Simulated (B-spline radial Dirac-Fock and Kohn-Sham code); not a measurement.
The M4-N45N45 Auger spectrum of No¹⁸⁺

System: the No¹⁸⁺ ion, configuration [Xe] 4f14 5d10 5f4 6s2.

The computed values come from a radial finite-basis atomic code: Dirac-Fock ΔSCF + Breit + QED. The two-hole levels come from diagonalising the Coulomb interaction among the jj configurations; intensities are independent-particle Coulomb rates. Kinetic energies are from the vacuum level. Correlation energy is missing from these numbers. Open outer shells are spectators and are not coupled to the holes.

```csv
kinetic energy (eV),J,leading jj holes (weight),leading LS term (weight)
2261.2,0,N4N4 (1.00),³P0 (0.54)
2275.0,2,N4N4 (1.00),³F2 (0.63)
2343.9,4,N4N5 (1.00),¹G4 (0.84)
2344.8,1,N4N5 (1.00),³P1 (1.00)
2347.2,2,N4N5 (1.00),³P2 (0.51)
2352.7,3,N4N5 (1.00),³F3 (1.00)
2409.3,0,N5N5 (1.00),¹S0 (0.54)
2421.0,2,N5N5 (1.00),¹D2 (0.48)
2425.8,4,N5N5 (1.00),³F4 (0.84)
```

The intensity is shared as follows: 2343.9 eV 28.7 %, 2275.0 eV 25.8 %, 2352.7 eV 14.3 %, 2347.2 eV 13.3 %, 2344.8 eV 8.9 %, 2261.2 eV 8.5 %, 2421.0 eV 0.4 %, 2425.8 eV 0.2 %, 2409.3 eV 0.1 %.

The strongest line, by its leading LS label ¹G4, lies at 2343.9 eV. The mean weight of the leading component is 1.00 in jj and 0.71 in LS coupling, so jj labels describe these levels better.
